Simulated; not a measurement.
Relaxation of SnH4 (multiplicity 3; pre-relaxed with PBE0/def2-TZVP with def2 ECPs). Method: frozen-core CCSD(T)/def2-TZVP with def2 ECPs, unrestricted.

Input:
```yaml
crystal:
  periodic: [false, false, false]
  atoms:
    - { symbol: Sn, position_ang: [-1.196701, -0.586131, -0.297854] }
    - { symbol: H, position_ang: [-1.292267, 1.104296, -0.570073] }
    - { symbol: H, position_ang: [0.015303, -1.264555, -1.303621] }
    - { symbol: H, position_ang: [-0.814686, -0.8845, 1.347089] }
    - { symbol: H, position_ang: [3.288351, 1.630891, 0.824358] }
basis:
  gaussian: { orbitals: def2-TZVP }
correlation:
  method: ccsd_t
scf:
  omitted_lower_state_checks: [cluster_reference, increment]
magnetization:
  spin_polarized: true
  initial_magnetization: 2
relax:
  f_tol: 0.004
  max_steps: 150
  escape_saddle: false
```

Output:

```
[...]
perturbative tasks: 37708 of 68544
perturbative tasks: 41136 of 68544
perturbative tasks: 44564 of 68544
perturbative tasks: 47992 of 68544
perturbative tasks: 51420 of 68544
perturbative tasks: 54848 of 68544
perturbative tasks: 58276 of 68544
perturbative tasks: 61704 of 68544
perturbative tasks: 65132 of 68544
perturbative correction -0.20144437 eV, -0.0074029440 hartree
the calculation of the forces begins
relax step   2: F+E_penalty+E_count = -5874.44543823 eV  Δ(F+E_penalty+E_count) = -1.607e-3 eV  max|allowed force component| = 5.900e-2 eV/Å  Δτ_max = 0.0109 Å  (32 SCF iters, accepted)
these checks for a lower state are left out or cut short: starts, cluster_reference, orbital_swaps, neighbouring_geometries, increment
integrals: 0.08 GiB planned
741 factors; integrals over basis functions are off by at most 3.6e-4 eV
mean field: 0.16 GiB planned
mean field -5865.35535101 eV, -215.5478334691 hartree, gradient 1.3e-6 eV, S^2 2.003949; 0 other end points of the search recorded, 0 dependent functions left out
4 core orbitals not correlated
reference -5865.35535101 eV, -215.5478334691 hartree; 10, 8 occupied and 60, 62 virtual orbitals, 741 factors
densities: 0.52 GiB planned
second order -8.49189171 eV of doubles, -0.00000000 eV of singles
coupled cluster: 0.39 GiB planned
cycle   1  -8.57404379 eV  change   -8.2e-2 eV  update   7.6e-2  0.52 s
cycle   2  -8.86310032 eV  change   -2.9e-1 eV  update   2.5e-2  0.44 s
cycle   3  -8.89249415 eV  change   -2.9e-2 eV  update   1.0e-2  0.47 s
cycle   4  -8.88874943 eV  change    3.7e-3 eV  update   2.9e-3  0.49 s
cycle   5  -8.88863692 eV  change    1.1e-4 eV  update   8.1e-4  0.44 s
cycle   6  -8.88853094 eV  change    1.1e-4 eV  update   3.2e-4  0.48 s
cycle   7  -8.88859180 eV  change   -6.1e-5 eV  update   1.0e-4  0.43 s
cycle   8  -8.88861704 eV  change   -2.5e-5 eV  update   3.5e-5  0.44 s
cycle   9  -8.88861266 eV  change    4.4e-6 eV  update   1.3e-5  0.44 s
cycle  10  -8.88861260 eV  change    5.9e-8 eV  update   4.7e-6  0.42 s
cycle  11  -8.88861175 eV  change    8.5e-7 eV  update   1.9e-6  0.46 s
perturbative tasks: 0 of 68544
perturbative tasks: 3428 of 68544
perturbative tasks: 6856 of 68544
perturbative tasks: 10284 of 68544
perturbative tasks: 13712 of 68544
perturbative tasks: 17140 of 68544
perturbative tasks: 20568 of 68544
perturbative tasks: 23996 of 68544
perturbative tasks: 27424 of 68544
perturbative tasks: 30852 of 68544
perturbative tasks: 34280 of 68544
perturbative tasks: 37708 of 68544
perturbative tasks: 41136 of 68544
perturbative tasks: 44564 of 68544
perturbative tasks: 47992 of 68544
perturbative tasks: 51420 of 68544
perturbative tasks: 54848 of 68544
perturbative tasks: 58276 of 68544
perturbative tasks: 61704 of 68544
perturbative tasks: 65132 of 68544
perturbative correction -0.20185681 eV, -0.0074181010 hartree
the calculation of the forces begins
mean field evaluation 32: about -5865.3554 eV, gradient 1.3e-6 eV
relax step   3: F+E_penalty+E_count = -5874.44581957 eV  Δ(F+E_penalty+E_count) = -3.813e-4 eV  max|allowed force component| = 6.725e-3 eV/Å  Δτ_max = 0.0048 Å  (34 SCF iters, accepted)
these checks for a lower state are left out or cut short: starts, cluster_reference, orbital_swaps, neighbouring_geometries, increment
integrals: 0.08 GiB planned
741 factors; integrals over basis functions are off by at most 3.6e-4 eV
mean field: 0.16 GiB planned
mean field -5865.35548828 eV, -215.5478385134 hartree, gradient 2.2e-6 eV, S^2 2.003940; 0 other end points of the search recorded, 0 dependent functions left out
4 core orbitals not correlated
reference -5865.35548828 eV, -215.5478385134 hartree; 10, 8 occupied and 60, 62 virtual orbitals, 741 factors
densities: 0.52 GiB planned
second order -8.49175043 eV of doubles, -0.00000000 eV of singles
coupled cluster: 0.39 GiB planned
cycle   1  -8.57392299 eV  change   -8.2e-2 eV  update   7.6e-2  0.40 s
cycle   2  -8.86297843 eV  change   -2.9e-1 eV  update   2.5e-2  0.38 s
cycle   3  -8.89238201 eV  change   -2.9e-2 eV  update   1.0e-2  0.38 s
cycle   4  -8.88863205 eV  change    3.7e-3 eV  update   2.9e-3  0.36 s
cycle   5  -8.88852033 eV  change    1.1e-4 eV  update   8.1e-4  0.33 s
cycle   6  -8.88841405 eV  change    1.1e-4 eV  update   3.2e-4  0.32 s
cycle   7  -8.88847485 eV  change   -6.1e-5 eV  update   1.0e-4  0.33 s
cycle   8  -8.88849973 eV  change   -2.5e-5 eV  update   3.4e-5  0.38 s
cycle   9  -8.88849580 eV  change    3.9e-6 eV  update   1.3e-5  0.35 s
cycle  10  -8.88849564 eV  change    1.6e-7 eV  update   4.6e-6  0.36 s
cycle  11  -8.88849475 eV  change    8.9e-7 eV  update   1.8e-6  0.34 s
perturbative tasks: 0 of 68544
perturbative tasks: 3428 of 68544
perturbative tasks: 6856 of 68544
perturbative tasks: 10284 of 68544
perturbative tasks: 13712 of 68544
perturbative tasks: 17140 of 68544
perturbative tasks: 20568 of 68544
perturbative tasks: 23996 of 68544
perturbative tasks: 27424 of 68544
perturbative tasks: 30852 of 68544
perturbative tasks: 34280 of 68544
perturbative tasks: 37708 of 68544
perturbative tasks: 41136 of 68544
perturbative tasks: 44564 of 68544
perturbative tasks: 47992 of 68544
perturbative tasks: 51420 of 68544
perturbative tasks: 54848 of 68544
perturbative tasks: 58276 of 68544
perturbative tasks: 61704 of 68544
perturbative tasks: 65132 of 68544
perturbative correction -0.20184712 eV, -0.0074177447 hartree
the calculation of the forces begins
relax step   4: F+E_penalty+E_count = -5874.44583015 eV  Δ(F+E_penalty+E_count) = -1.057e-5 eV  max|allowed force component| = 1.988e-3 eV/Å  Δτ_max = 0.0020 Å  (24 SCF iters, accepted)
these checks for a lower state are left out or cut short: cluster_reference, increment
integrals: 0.08 GiB planned
741 factors; integrals over basis functions are off by at most 3.6e-4 eV
mean field: 0.16 GiB planned
mean field -5865.35548828 eV, -215.5478385134 hartree, gradient 2.2e-6 eV, S^2 2.003940; 1 other end points of the search recorded, 0 dependent functions left out
4 core orbitals not correlated
reference -5865.35548828 eV, -215.5478385134 hartree; 10, 8 occupied and 60, 62 virtual orbitals, 741 factors
densities: 0.52 GiB planned
second order -8.49175043 eV of doubles, -0.00000000 eV of singles
coupled cluster: 0.39 GiB planned
cycle   1  -8.57392299 eV  change   -8.2e-2 eV  update   7.6e-2  0.34 s
cycle   2  -8.86297843 eV  change   -2.9e-1 eV  update   2.5e-2  0.35 s
cycle   3  -8.89238201 eV  change   -2.9e-2 eV  update   1.0e-2  0.35 s
cycle   4  -8.88863205 eV  change    3.7e-3 eV  update   2.9e-3  0.38 s
cycle   5  -8.88852034 eV  change    1.1e-4 eV  update   8.1e-4  0.34 s
cycle   6  -8.88841405 eV  change    1.1e-4 eV  update   3.2e-4  0.33 s
cycle   7  -8.88847485 eV  change   -6.1e-5 eV  update   1.0e-4  0.34 s
cycle   8  -8.88849972 eV  change   -2.5e-5 eV  update   3.4e-5  0.34 s
cycle   9  -8.88849579 eV  change    3.9e-6 eV  update   1.3e-5  0.34 s
cycle  10  -8.88849566 eV  change    1.3e-7 eV  update   4.6e-6  0.33 s
cycle  11  -8.88849475 eV  change    9.1e-7 eV  update   1.8e-6  0.35 s
perturbative tasks: 0 of 68544
perturbative tasks: 3428 of 68544
perturbative tasks: 6856 of 68544
perturbative tasks: 10284 of 68544
perturbative tasks: 13712 of 68544
perturbative tasks: 17140 of 68544
perturbative tasks: 20568 of 68544
perturbative tasks: 23996 of 68544
perturbative tasks: 27424 of 68544
perturbative tasks: 30852 of 68544
perturbative tasks: 34280 of 68544
perturbative tasks: 37708 of 68544
perturbative tasks: 41136 of 68544
perturbative tasks: 44564 of 68544
perturbative tasks: 47992 of 68544
perturbative tasks: 51420 of 68544
perturbative tasks: 54848 of 68544
perturbative tasks: 58276 of 68544
perturbative tasks: 61704 of 68544
perturbative tasks: 65132 of 68544
perturbative correction -0.20184712 eV, -0.0074177447 hartree
the calculation of the forces begins
Total energy: -5874.44583014 eV, -215.8819024152 hartree
Atom 0 at    -1.188469    -0.582181    -0.295823 Å, force     0.001988     0.000909     0.000476 eV/Å
Atom 1 at    -1.293324     1.097582    -0.569481 Å, force    -0.000846    -0.000467    -0.000188 eV/Å
Atom 2 at     0.009518    -1.262821    -1.300336 Å, force    -0.000889    -0.000367    -0.000172 eV/Å
Atom 3 at    -0.817449    -0.884169     1.340831 Å, force    -0.000866    -0.000373    -0.000268 eV/Å
Atom 4 at     3.289725     1.631591     0.824708 Å, force     0.000613     0.000297     0.000152 eV/Å
Dipole moment:    -0.042510    -0.020205    -0.010398 e Å
Checks for a lower state left out: cluster_reference, increment
```

Vibrations at the relaxed geometry, end of the output:

```
Atom 0 at    -1.188469    -0.582181    -0.295823 Å, force     0.001987     0.000910     0.000476 eV/Å
Atom 1 at    -1.293324     1.097582    -0.569481 Å, force    -0.000846    -0.000467    -0.000188 eV/Å
Atom 2 at     0.009518    -1.262821    -1.300336 Å, force    -0.000889    -0.000367    -0.000172 eV/Å
Atom 3 at    -0.817449    -0.884169     1.340831 Å, force    -0.000866    -0.000373    -0.000268 eV/Å
Atom 4 at     3.289725     1.631591     0.824708 Å, force     0.000613     0.000297     0.000152 eV/Å
Dipole moment:    -0.042510    -0.020205    -0.010398 e Å
Vibrations: 13.96 15.31 31.36 631.52 708.23 708.23 1928.65 1957.17 1957.19 cm⁻¹, zero-point energy 0.492936 eV
Checks for a lower state left out: cluster_reference, increment
```

Outcome: it ends as separated H3Sn + H (closest contact H2···H5 4.8 Å); very flat minimum (lowest mode 14 cm⁻¹; its symmetry is not resolved). Frozen orbitals beyond the core potentials: 4. Spin–orbit coupling is left out, which matters for heavy atoms. Which piece holds the spin is not read from the run. Distances between the pieces and their soft modes are only loosely converged. At this level the state lies 3.37 eV above the end found at multiplicity 1. <S²> of the reference = 2.00. Bonds are judged by distance (1.2 times the sum of covalent radii, 1.32 for bridging hydrogen, 1.5 where pieces are held stiffly; atoms across a flat four-ring of two O, N, S or halogen bridges, and doubly bridged s-block atoms, are not joined). Atom labels in these lines count from 1, the log counts from 0.
